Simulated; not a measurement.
Reactions of `C=CCCO`.

Gas-phase electronic energies from the program, PBE0-D4/def2-TZVP geometries. CCSD(T)/CBS is the MP2 limit (def2-TZVPP, def2-QZVPP) plus CCSD(T) − MP2 in def2-TZVPP, frozen cores. This one scheme is used for every species. Functionals use def2-TZVPP. For As, Br outer-core shells are correlated without core-valence functions, which leaves a few kJ/mol of doubt a bond. Scalar relativity is left out up to krypton. One conformer a species, not always the lowest.

```
                                      reaction  CCSD(T)/CBS(def2) (kJ/mol)
  `C=CCCO` + `O[SiH3]` → `C=CCO[SiH3]` + CH₃OH                           ?
                `C=CCCO` + H₂ → `C=CC` + CH₃OH                           ?
           `C=CCCO` + `C=N` → `C=NCO` + `C=CC`                           1
`C=CCCO` + `C[SiH2]F` → `C[SiH](F)CO` + `C=CC`                         -16
         `C=CCCO` + `OCCO` → `OCCOCCO` + `C=C`                           ?
                 `C=CCCO` + H₂ → `C=CCC` + H₂O                        -107
 `C=CCCO` + `CO[SiH3]` → `C=CCO[SiH3]` + `CCO`                          -6
     `C=CCCO` + `[AsH3]` → `OCC[AsH2]` + `C=C`                           3
 `C=CCCO` + `[SiH3]Br` → `C=C[SiH2]Br` + `CCO`                         -37
```

**Question.** Fill in the missing values. (Estimate.)

**Answer.** Computed: `C=CCCO` + `O[SiH3]` → `C=CCO[SiH3]` + CH₃OH: +62.1 kJ/mol; `C=CCCO` + H₂ → `C=CC` + CH₃OH: -47.1 kJ/mol; `C=CCCO` + `OCCO` → `OCCOCCO` + `C=C`: +42.9 kJ/mol.

Largest T1 diagnostic: 0.012, for `C=N`.

Wall-clock times of runs on species here (2 to 17 atoms): PBE0-D4/def2-TZVPP single point (21 runs), 0.05 to 13 s each on 2 to 4 threads, plus one NVIDIA H100 GPU for one of the runs; PBE0-D4/def2-TZVP vibrational analysis (17 runs), 0.15 s to 3.1 min each on 2 to 4 threads. They ran on various AMD EPYC, Arm Neoverse and Intel Xeon processors (where recorded). Some hosts and some GPUs were shared, so the times are rough. The program was a development build.
